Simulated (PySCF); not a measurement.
C6H13O, SMILES OC(C[C](C)C)C, multiplicity 2. Atoms are numbered in the order given.

```xyz
20

C     -1.6099     1.4259    -0.9952
C     -1.0955     0.2853    -0.1779
C     -1.8017    -1.0312    -0.2181
C     -0.0801     0.5363     0.8991
C      1.3167    -0.0648     0.6460
C      1.9200     0.3728    -0.6851
O      1.1899    -1.4792     0.7150
H     -1.9775     1.0923    -1.9807
H     -2.4663     1.9394    -0.5033
H     -0.8399     2.1979    -1.1604
H     -2.6581    -1.0583     0.4920
H     -1.1233    -1.8486     0.0671
H     -2.2175    -1.2439    -1.2174
H      0.0527     1.6207     1.0527
H     -0.4279     0.1178     1.8630
H      1.9764     0.2890     1.4666
H      1.2798     0.0466    -1.5194
H      2.0250     1.4685    -0.7336
H      2.9242    -0.0630    -0.8243
H      2.0362    -1.8714     0.4655
```
Charge 0, spin multiplicity 2.

The structure is a stationary point at B3LYP-D3(BJ)/def2-SVP. The isomer is the one that the SMILES or the coordinates give; other isomers of the formula were not compared. The values are those of a single conformer.

Calculation: SMD-PBE0/6-31G* (PySCF).

Solvation free energies are E(SMD) − E(gas) at the gas-phase geometry, for 1 M in both phases. In vacuum the dipole moment is 1.47 D.

```csv
solvent,ΔG(solv) (kcal/mol),its non-electrostatic (CDS) part,dipole (D)
water,-3.0,3.9,2.08
chlorobenzene,-5.3,-2.8,1.76
"N,N-dimethylformamide",-4.7,-1.4,1.87
```
